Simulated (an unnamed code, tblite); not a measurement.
Removing and adding an electron: Cr tetrapyrazinoporphyrazine (C₂₄H₈CrN₁₆). Total charge 0; quintet. Geometry: r2SCAN-D4/def2-SVP. The unnamed code, gas phase; energy differences of separate SCF runs; the oxidised species is a sextet (the quartet lies 0.18 eV higher at PBE0-D4/def2-SVP); the reduced species is a quartet (the sextet lies 0.31 eV higher at PBE0-D4/def2-SVP).

Cartesian coordinates in Å:
```
C 5.562 -1.693 2.781
C 5.257 -2.971 2.253
N 4.157 -3.225 1.543
C 3.376 -2.157 1.377
C 3.682 -0.883 1.901
N 4.779 -0.627 2.613
C 2.592 0.009 1.510
N 2.536 1.288 1.828
C 1.555 2.098 1.477
N 0.432 1.794 0.734
C -0.351 2.921 0.586
N -1.498 3.031 -0.058
C -2.097 2.034 -0.682
N -1.673 0.724 -0.786
C -2.587 -0.007 -1.519
N -2.535 -1.288 -1.830
C -1.557 -2.099 -1.474
N -0.430 -1.793 -0.737
C 0.350 -2.922 -0.583
N 1.500 -3.030 0.055
C 2.103 -2.032 0.672
N 1.678 -0.722 0.779
C -0.315 -4.032 -1.262
N 0.059 -5.306 -1.379
C -0.803 -6.048 -2.076
C -1.996 -5.532 -2.636
N -2.368 -4.257 -2.516
C -1.505 -3.518 -1.819
C -3.671 0.888 -1.919
N -4.766 0.633 -2.635
C -5.545 1.702 -2.810
C -5.237 2.980 -2.286
N -4.141 3.232 -1.570
C -3.365 2.162 -1.396
C 0.306 4.027 1.278
N -0.074 5.299 1.405
C 0.781 6.038 2.113
C 1.973 5.521 2.675
N 2.351 4.249 2.545
C 1.496 3.513 1.835
H 6.484 -1.551 3.359
H 5.945 -3.808 2.426
H -0.555 -7.109 -2.210
H -2.662 -6.197 -3.200
H -6.464 1.561 -3.393
H -5.920 3.819 -2.467
H 0.529 7.096 2.255
H 2.632 6.183 3.250
Cr 0.002 0.001 -0.003
```

The xTB rows come from tblite. Single mean-field runs in def2-SVP are fitted with def2-universal-jkfit.

```
           level  −HOMO (eV)  vertical IE (eV)  −LUMO (eV)  vertical EA (eV)  HOMO–LUMO gap (eV)  IE − EA (eV)
        GFN2-xTB           –             11.65           –              8.50                   –          3.15
PBE0-D4/def2-SVP        6.18              7.23        3.82                 –                2.36             –
```

Problem. Estimate the rows for GFN1-xTB, r2SCAN-D4/def2-SVP.

Solution. 
```
             level  −HOMO (eV)  vertical IE (eV)  −LUMO (eV)  vertical EA (eV)  HOMO–LUMO gap (eV)  IE − EA (eV)
          GFN1-xTB           –             12.70           –              9.07                   –          3.63
r2SCAN-D4/def2-SVP        5.82              7.28        4.36                 –                1.46             –
```

Run but left out: HF/def2-SVP, B2PLYP/def2-SVP, PBE-QIDH/def2-SVP (quintet: ⟨S²⟩ 6.20 to 9.86, where a pure state has 6.00); PBE-D4/def2-SVP (charge +1 sextet: an occupied level 0.07 eV above an empty one); PBE-D4/def2-SVP, r2SCAN-D4/def2-SVP, PBE0-D4/def2-SVP (charge -1 quartet: ⟨S²⟩ 4.34 to 4.64, where a pure state has 3.75).   HOMO and LUMO are the levels of the spin that leaves or enters (xTB has no such levels and no spin-polarisation term). Other spin states of the ions may lie lower, which would lower the ionisation energy or raise the affinity. Raw xTB energy differences between charge states are shifted by several eV; the methods need an empirical correction for them.

Wall time of the runs with 49 atoms in the input: PBE0-D4/def2-SVP single point in the unnamed code (2 runs), 11 to 13 s each on one NVIDIA H100 GPU, with 2 threads; r2SCAN-D4/def2-SVP single point in the unnamed code (2 runs), 13 to 14 s each on one NVIDIA H100 GPU, with 2 threads. They ran on 2 threads of AMD EPYC 7R13, plus one NVIDIA H100 GPU. Each time covers all that its run computed. The hosts and some GPUs were shared, so the times are rough. The unnamed code was a development build.
